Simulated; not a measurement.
Reaction (substitution at a C–Sb bond): `[CH3][SbH][OH]` + `FC1(S)CO1` → `CSC1(F)CO1` + `[OH][SbH2]`

Calculated with an electronic-structure code (gas phase, PBE0-D4/def2-TZVP geometries, no zero-point term in ΔE). CBS: MP2 limit from def2 TZ/QZ plus the TZ coupled-cluster correction, frozen cores. Functionals use def2-TZVPP. B3LYP here is the variant with VWN-RPA as its local correlation; programs differ in this. HSE06 is defined as in plane-wave codes. Elements past krypton have def2 core potentials. For Sb outer-core shells are correlated without core-valence functions, which leaves a few kJ/mol of doubt a bond. One conformer a species, not always the lowest.

```json
{"level": "B3LYP-D4", "ΔE (kcal/mol)": "6.4", "difference from CCSD(T)/CBS": "-1.4"}
{"level": "BHLYP-D4", "ΔE (kcal/mol)": "6.4", "difference from CCSD(T)/CBS": "-1.4"}
{"level": "ωB97M-V", "ΔE (kcal/mol)": "6.5", "difference from CCSD(T)/CBS": "-1.3"}
{"level": "PBE-QIDH", "ΔE (kcal/mol)": "6.9", "difference from CCSD(T)/CBS": "-0.9"}
{"level": "revPBE", "ΔE (kcal/mol)": "6.6", "difference from CCSD(T)/CBS": "-1.2"}
{"level": "r2SCAN0", "ΔE (kcal/mol)": "6.5", "difference from CCSD(T)/CBS": "-1.3"}
{"level": "HSE06", "ΔE (kcal/mol)": "6.4", "difference from CCSD(T)/CBS": "-1.4"}
{"level": "RPA@PBE/def2-TZVPP", "ΔE (kcal/mol)": "7.0", "difference from CCSD(T)/CBS": "-0.8"}
{"level": "HF/def2-SVP", "ΔE (kcal/mol)": "5.6", "difference from CCSD(T)/CBS": "-2.2"}
{"level": "SCS-MP2/def2-QZVPP", "ΔE (kcal/mol)": "7.8", "difference from CCSD(T)/CBS": "0.0"}
{"level": "CCSD(T)/CBS", "ΔE (kcal/mol)": "7.8", "difference from CCSD(T)/CBS": "0"}
```

Largest T1 diagnostic among the species: 0.014.

At CCSD(T), def2-SVP lies −2.3 kcal/mol from the extrapolated value and def2-TZVPP −0.4 kcal/mol. In def2-TZVPP, CCSD(T) changes the Hartree–Fock value by +1.5 kcal/mol (the triples alone add +0.0 kcal/mol) and MP2 changes it by +2.2 kcal/mol. Leaving LDA and LC-ωPBE aside and taking each functional with its dispersion term where it has one, the values, not all of them listed here, spread over 1.4 kcal/mol, from B97M-V to B2PLYP.

CCSD(T)/CBS has its own doubt, a few kJ/mol and more with outer-core shells, so smaller differences from it don't rank the levels.

Wall-clock times of runs on species here (5 to 11 atoms): LC-wPBE/def2-TZVPP single point (4 runs), 1.2 to 3.1 s each; BHLYP-D4/def2-TZVPP single point (4 runs), 1.2 to 4 s each; B3LYP-D4/def2-TZVPP single point (4 runs), 1.4 to 6 s each; wB97M-V/def2-TZVPP single point (4 runs), 4.7 to 14 s each; PBE0-D4/def2-TZVP relaxation (4 runs), 8.5 to 43 s each; PBE0-D4/def2-TZVP vibrational analysis (4 runs), 27 s to 3.5 min each. They ran on 2 to 4 threads of Arm Neoverse V1 or Arm Neoverse V2. The hosts were shared with other jobs. The program was a development build.
